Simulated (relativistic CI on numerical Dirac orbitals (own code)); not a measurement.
# Electric-dipole transitions in Bh9+

Method of calculation: Dirac-Coulomb-Breit CI, separate exchange-only KLI orbitals for each configuration, model QED, unscaled Slater integrals (own radial code, finite nucleus).

Configuration list (outside the closed core [Xe] 4f14): 5d10 5f12 6s2 6p6, 5d10 5f14 6s2 6p4, 5d10 5f13 6s2 6p5, 5d10 5f12 6s2 6p5 6d, 5d10 5f13 6s2 6p4 6d, 5d10 5f14 6s 6p5, 5d10 5f14 6p6, 5d10 5f13 6s2 6p4 7s, 5d10 5f11 6s2 6p6 6d, 5d10 5f13 6s 6p6, 5d10 5f12 6s2 6p5 6f, 5d10 5f13 6s2 6p4 7p, 5d10 5f12 6s 6p6 6d, 5d10 5f11 6s2 6p6 7s, 5d10 5f13 6s 6p5 6d, 5d9 5f13 6s2 6p6. Levels of other configurations are missing.

```csv
λ vac (nm),Lower,Upper,A (s⁻¹),log gf,S velocity/length
22.640,5d10 5f14 6s2 6p4 3P_2 [1],5d10 5f13 6s2 6p4 6d 3D°_3 [158],2.39e+10,0.11,0.82
22.753,5d10 5f14 6s2 6p4 3P_2 [1],5d10 5f13 6s2 6p4 6d 1F°_3 [155],1.13e+10,-0.21,0.91
22.838,5d10 5f14 6s2 6p4 3P_2 [1],5d10 5f13 6s2 6p4 6d 3G°_3 [150],9.76e+09,-0.27,0.91
23.098,5d10 5f14 6s2 6p4 3P_2 [1],5d10 5f12 6s2 6p5 6d 3F°_2 [137],9.82e+09,-0.41,0.76
23.167,5d10 5f14 6s2 6p4 3P_2 [1],5d10 5f13 6s2 6p4 6d 3F°_2 [132],5.84e+09,-0.63,0.71
23.262,5d10 5f14 6s2 6p4 3P_2 [1],5d10 5f13 6s2 6p4 6d 1F°_3 [128],6.21e+09,-0.45,0.97
23.341,5d10 5f14 6s2 6p4 3P_2 [1],5d10 5f12 6s2 6p5 6d 3F°_2 [125],8.71e+09,-0.45,0.77
23.409,5d10 5f14 6s2 6p4 3P_2 [1],5d10 5f13 6s2 6p4 6d 3S°_1 [122],3.76e+10,-0.03,0.74
23.793,5d10 5f13 6s2 6p5 3F_4 [3],5d10 5f12 6s2 6p5 6d 3G°_5 [191],6.05e+09,-0.25,0.67
23.994,5d10 5f13 6s2 6p5 3G_5 [5],5d10 5f12 6s2 6p5 6d 5H°_6 [193],5.17e+09,-0.24,0.70
24.001,5d10 5f14 6s2 6p4 3P_2 [1],5d10 5f13 6s2 6p4 6d 3D°_2 [96],1.32e+10,-0.24,0.87
24.068,5d10 5f14 6s2 6p4 3P_2 [1],5d10 5f13 6s2 6p4 6d 3D°_3 [94],1.43e+10,-0.06,0.99
24.414,5d10 5f13 6s2 6p5 3F_4 [3],5d10 5f13 6s2 6p4 6d 3D°_3 [158],4.16e+09,-0.59,0.64
24.458,5d10 5f13 6s2 6p5 1F_3 [4],5d10 5f13 6s2 6p4 6d 3D°_3 [158],7.50e+09,-0.33,0.64
24.623,5d10 5f13 6s2 6p5 3F_4 [3],5d10 5f13 6s2 6p4 6d 3G°_5 [151],3.05e+09,-0.52,0.75
24.835,5d10 5f13 6s2 6p5 3F_4 [3],5d10 5f13 6s2 6p4 6d 3G°_5 [140],2.05e+10,0.32,0.62
24.868,5d10 5f13 6s2 6p5 3G_5 [5],5d10 5f13 6s2 6p4 6d 3G°_5 [151],5.87e+09,-0.22,0.52
24.994,5d10 5f13 6s2 6p5 1F_3 [4],5d10 5f12 6s2 6p5 6d 3F°_2 [137],6.58e+09,-0.51,0.55
25.002,5d10 5f13 6s2 6p5 3F_4 [3],5d10 5f13 6s2 6p4 6d 3F°_4 [135],1.33e+10,0.05,0.59
25.043,5d10 5f13 6s2 6p5 3G_5 [5],5d10 5f13 6s2 6p4 6d 3H°_6 [143],9.95e+09,0.08,0.69
25.048,5d10 5f13 6s2 6p5 1F_3 [4],5d10 5f13 6s2 6p4 6d 3F°_4 [135],1.67e+10,0.15,0.64
25.139,5d10 5f13 6s2 6p5 3F_4 [3],5d10 5f13 6s2 6p4 6d 1F°_3 [128],4.39e+09,-0.54,0.44
25.222,5d10 5f13 6s2 6p5 3F_4 [3],5d10 5f12 6s2 6p5 6d 3F°_4 [126],2.80e+09,-0.62,0.47
25.255,5d10 5f13 6s2 6p5 3G_5 [5],5d10 5f13 6s2 6p4 6d 3G°_5 [136],8.62e+09,-0.04,0.45
25.269,5d10 5f13 6s2 6p5 1F_3 [4],5d10 5f12 6s2 6p5 6d 3F°_4 [126],3.21e+09,-0.56,0.46
25.274,5d10 5f13 6s2 6p5 3G_5 [5],5d10 5f12 6s2 6p5 6d 3H°_6 [134],4.74e+09,-0.23,0.70
25.296,5d10 5f13 6s2 6p5 3G_5 [5],5d10 5f13 6s2 6p4 6d 3H°_6 [131],1.42e+10,0.25,0.67
25.472,5d10 5f13 6s2 6p5 3F_4 [3],5d10 5f13 6s2 6p4 6d 3F°_4 [114],5.45e+09,-0.32,0.58
25.481,5d10 5f13 6s2 6p5 3G_5 [5],5d10 5f12 6s2 6p5 6d 3F°_4 [126],3.46e+09,-0.52,0.65
25.494,5d10 5f13 6s2 6p5 1D_2 [6],5d10 5f13 6s2 6p4 6d 1D°_2 [165],2.04e+10,0.00,0.58
25.502,5d10 5f13 6s2 6p5 1F_3 [4],5d10 5f13 6s2 6p4 6d 3G°_4 [115],3.58e+09,-0.50,0.61
25.518,5d10 5f13 6s2 6p5 3F_3 [7],5d10 5f12 6s2 6p5 6d 3F°_4 [195],3.78e+09,-0.48,0.62
25.541,5d10 5f13 6s2 6p5 3F_4 [3],5d10 5f13 6s2 6p4 6d 3G°_5 [111],1.23e+10,0.12,0.58
25.640,5d10 5f13 6s2 6p5 1F_3 [4],5d10 5f13 6s2 6p4 6d 3D°_2 [109],5.55e+09,-0.56,0.56
25.647,5d10 5f13 6s2 6p5 1D_2 [6],5d10 5f13 6s2 6p4 6d 3D°_3 [158],5.94e+09,-0.39,0.54
25.658,5d10 5f13 6s2 6p5 3G_5 [5],5d10 5f13 6s2 6p4 6d 3H°_6 [118],2.95e+09,-0.42,0.68
25.658,5d10 5f13 6s2 6p5 1D_2 [6],5d10 5f12 6s2 6p5 6d 3F°_2 [157],6.66e+09,-0.48,0.53
25.735,5d10 5f13 6s2 6p5 3G_5 [5],5d10 5f13 6s2 6p4 6d 3F°_4 [114],5.83e+09,-0.28,0.57
25.806,5d10 5f13 6s2 6p5 3G_5 [5],5d10 5f13 6s2 6p4 6d 3G°_5 [111],3.07e+09,-0.47,0.37
25.806,5d10 5f13 6s2 6p5 1F_3 [4],5d10 5f13 6s2 6p4 6d 3P°_2 [101],6.09e+09,-0.52,0.57
26.055,5d10 5f13 6s2 6p5 1F_3 [4],5d10 5f13 6s2 6p4 6d 3D°_2 [96],9.28e+09,-0.33,0.61
26.055,5d10 5f13 6s2 6p5 1D_2 [6],5d10 5f13 6s2 6p4 6d 3F°_3 [144],5.41e+09,-0.41,0.55
26.133,5d10 5f13 6s2 6p5 1F_3 [4],5d10 5f13 6s2 6p4 6d 3D°_3 [94],6.27e+09,-0.35,0.60
27.492,5d10 5f13 6s2 6p5 3F_4 [3],5d10 5f13 6s2 6p4 6d 3F°_3 [68],5.54e+09,-0.36,0.52
27.743,5d10 5f13 6s2 6p5 3G_5 [5],5d10 5f13 6s2 6p4 6d 3F°_4 [69],2.74e+09,-0.55,0.55
```

Terms are leading LS components. Brackets give the number of a level in order of energy, since labels repeat. The list gives strong lines, with weight on those to low levels, among the lowest 200 of 2913 levels, so that lines to higher ones, which can be the strongest, are missing. Levels whose partners in the same complex of configurations lie outside the list can be far off, and so can their lines. Rates are taken at the computed energies, electric ones in the length gauge. A velocity-to-length ratio far from 1 marks an uncertain rate.

At this charge transitions that keep the count of f electrons are usually good to a few per cent. Terms inside the open d or f shell come out 10 to 20 % too wide with unscaled integrals. Levels and lines within the n = 5 or 6 shells can be off by up to 10 % or somewhat more, and those that change n by about 2 %, since core polarisation is missing. Levels that differ in their count of f electrons can be misplaced by several ten thousand cm⁻¹, since the correlation energy of f electrons is missing or only estimated; rates across such gaps can be off by orders of magnitude. The computed lowest level isn't the tabulated ground level, which NIST ASD gives as 5f12 3H6; for such ions that label comes from theory and may be the wrong one.

LS names give the leading component of a level, which can be under half, so a name can repeat, a term be missing and a line seem to break the LS rules.

Timing: the calculation behind this took 7.3 s (wall time) on one thread (processor not recorded).
